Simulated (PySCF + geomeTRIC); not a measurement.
A geometry relaxed with ωB97X-D3(BJ)/def2-TZVP (PySCF + geomeTRIC), charge 0, multiplicity 1:

```xyz
9

F      1.9119    -1.9284     0.0912
Si     1.9488    -0.3730    -0.2861
Si     0.3918     0.9838     0.2860
Si    -1.6941    -0.0062     0.2251
H      3.3614    -0.0475    -0.5828
H      0.5974     2.2614    -0.4418
H     -2.5855     0.5797     1.2571
H     -1.4924    -1.4449     0.5232
H     -2.3516     0.1449    -1.0960
```

Question: Write the SMILES and the bond lengths and angles.

Answer: `F/[SiH]=[SiH]\[SiH3]`
Bonded distances (Å): F1–Si2 1.601, Si2–Si3 2.143, Si2–H5 1.480, Si3–Si4 2.310, Si3–H6 1.485, Si4–H7 1.484, Si4–H8 1.483, Si4–H9 1.483. Bond angles (°): F1–Si2–Si3 122.4, F1–Si2–H5 106.4, Si3–Si2–H5 127.4, Si2–Si3–Si4 112.2, Si2–Si3–H6 108.3, Si4–Si3–H6 118.8, Si3–Si4–H7 110.8, Si3–Si4–H8 106.7, Si3–Si4–H9 112.3, H7–Si4–H8 109.0, H7–Si4–H9 108.2, H8–Si4–H9 109.8.
